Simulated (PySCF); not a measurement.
NMR data sheet: C6H9NO

| Property | Result |
| --- | --- |
| Formula | C6H9NO |
| SMILES | [H]/N=C\[C@H]1CC=COC1 |
| Point group of the computed structure | C1 |
| Degrees of unsaturation | 3 |
| Carbon signals | 6 |
| Proton signals | 9 |

Bonds (- single, = double, # triple, : aromatic): N1=C2, C2-C3, C3-C4, C4-C5, C5=C6, C6-O7, O7-C8, C8-C3. N1 carries H9; C2 carries H10; C3 carries H11; C4 carries H12, H13; C5 carries H14; C6 carries H15; C8 carries H16, H17. Stereochemistry as in [H]/N=C\[C@H]1CC=COC1. H13, H16 are cis to C2 on the ring; H12, H17 are trans to C2 on the ring.

- GIAO PBE0/pcSseg-1 shieldings
- geometry: GFN2-xTB
- code: PySCF
- non-relativistic, no solvent model, one conformer

References, each an isolated molecule treated in the same way: TMS for ¹H, ¹³C; ¹⁵N vs NH3; H2O for ¹⁷O.

```tsv
carbon	δC, type	δH (multiplicity)	HMBC from (2–3 bonds)	span of the C tensor (ppm)
C2	177.8, CH	8.24 (d)	H16, H17, H12, H13, H11	246
C3	49.3, CH	1.72 (m)	H10, H14, H16, H17, H12, H13	62
C4	26.7, CH2	H12 2.56 (m); H13 2.00 (m)	H10, H15, H14, H16, H17, H11	25
C5	102.7, CH	4.86 (m)	H15, H12, H13, H11	180
C6	152.9, CH	6.71 (d)	H14, H16, H17, H12, H13	182
C8	69.9, CH2	H16 4.38 (m); H17 4.12 (m)	H10, H15, H12, H13, H11	55
```

Other nuclei:
```json
{"atoms": "H9", "nucleus": "¹H", "environment": "hydrogen on an imine nitrogen", "δ (ppm)": "10.55", "σ (ppm)": "21.16"}
{"atoms": "N1", "nucleus": "¹⁵N", "environment": "imine nitrogen", "δ (ppm)": "354.6", "σ (ppm)": "-86.9"}
{"atoms": "O7", "nucleus": "¹⁷O", "environment": "ether oxygen", "δ (ppm)": "106.3", "σ (ppm)": "229.8"}
```

Carbon types of the structure: 4 × CH, 2 × CH2, leaving 1 H on heteroatoms. δC 177.8: C=N carbon. δC 152.9: alkene carbon bearing oxygen; an sp2 carbon further deshielded by the attached heteroatom. δC 102.7: β carbon of an enol-ether or enamine type C=C; the O or N lone pair pushes π density onto this β carbon and shields it. δC 69.9: sp3 CH2 bonded to O; pulled downfield by the heteroatom. δH 10.55: hydrogen on an imine nitrogen; exchangeable; this is the value without hydrogen bonding to other molecules.

OH and NH positions are those of a molecule without intermolecular hydrogen bonds; in solution they move with solvent, concentration and temperature, and exchange usually removes their couplings. Shifts are as computed. Against solution values, carbons near 30 ppm lie about +3 ppm off and those near 130 ppm about +5 ppm. Of 1211 compounds with measured shifts, 218 miss one by over three times the rms of a fit or turn the order of signals round; such compounds aren't used in these exercises. Experimental scales use liquid or dissolved standards, which lie at an offset from isolated NH3 (liquid NH3: subtract about 20 ppm) and H2O (liquid H2O: subtract about 36 ppm). Unscaled 15N shifts of sp2 nitrogen come out 20 to 40 ppm too high even then. No couplings were computed; multiplicities are counted from neighbouring protons, with m where these are inequivalent, close in shift, in a saturated or five-membered ring or joined by F or P, and br s for small geminal =CH2 splittings.

Run time: the PBE0/pcSseg-1 NMR shielding run behind this (17 atoms in its input) needed 46 s on one thread (processor not recorded).
